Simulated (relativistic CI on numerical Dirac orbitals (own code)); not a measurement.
**Mt LXXIII: q coefficients and field-shift factors**

Method of calculation: Dirac-Coulomb-Breit CI, KLI orbitals optimised for each configuration, derivatives by finite differences, unscaled Slater integrals, QED left out (own radial code, finite nucleus).

Configurations in the expansion (outside the closed core [Ar] 3d10): 4s2 4p6 4d, 4s2 4p6 4f, 4s2 4p5 4d2, 4s2 4p5 4d 4f, 4s 4p6 4d2, 4s 4p6 4d 4f. Double excitations out of closed p, d and f shells are left out; levels of such configurations are missing from the list, as are those of other unlisted configurations, and high levels can miss mixing partners.

With x = (α/α₀)² − 1 an excitation energy changes as ω = ω₀ + qx; K = 2q/ω₀ is the relative enhancement. Terms are leading LS components, so labels can repeat. The field-shift factor is F = δν/δ⟨r²⟩ for the transition from the lowest level.

Lowest level 4s2 4p6 4d 2D_3/2.

```tsv
Level	ω₀ (cm⁻¹)	q (cm⁻¹)	K	F (GHz/fm²)
4s2 4p6 4d 2D_5/2	1152609	1.212e+06	2.1	276
4s2 4p5 4d2 4D°_3/2	2334530	226100	0.194	323
4s2 4p5 4d2 4D°_1/2	2370174	247300	0.209	335
4s2 4p5 4d2 4F°_5/2	2389420	231600	0.194	323
4s2 4p5 4d2 2G°_7/2	2400104	223000	0.186	313
4s2 4p5 4d2 2P°_3/2	2530956	239700	0.189	331
4s2 4p5 4d2 4D°_5/2	3442492	1.433e+06	0.832	594
4s2 4p5 4d2 4G°_9/2	3482750	1.432e+06	0.822	581
4s2 4p5 4d2 4F°_7/2	3499858	1.438e+06	0.822	591
4s2 4p5 4d2 4D°_3/2	3531200	1.443e+06	0.817	603
4s2 4p5 4d2 4P°_5/2	3535305	1.439e+06	0.814	598
4s2 4p5 4d2 2H°_11/2	3546706	1.43e+06	0.807	581
4s2 4p5 4d2 2G°_7/2	3555574	1.432e+06	0.806	598
4s2 4p5 4d2 2S°_1/2	3588778	1.437e+06	0.801	603
4s2 4p5 4d2 2G°_7/2	3625458	1.437e+06	0.793	610
4s2 4p5 4d2 4D°_5/2	3629093	1.435e+06	0.791	605
4s2 4p5 4d2 4S°_3/2	3651984	1.443e+06	0.79	612
4s2 4p5 4d2 2G°_9/2	3659738	1.434e+06	0.784	606
4s2 4p5 4d2 2F°_5/2	3697687	1.353e+06	0.732	632
4s2 4p5 4d2 2D°_3/2	3844085	1.476e+06	0.768	552
4s2 4p5 4d2 2P°_1/2	3912609	1.447e+06	0.74	581
4s2 4p6 4f 2F°_5/2	4139812	1.341e+06	0.648	655
4s2 4p6 4f 2F°_7/2	4281421	1.668e+06	0.779	773
```

At this charge energies of transitions that change n are usually good to better than 1 %, and those within a shell (Δn = 0) to a few per cent.
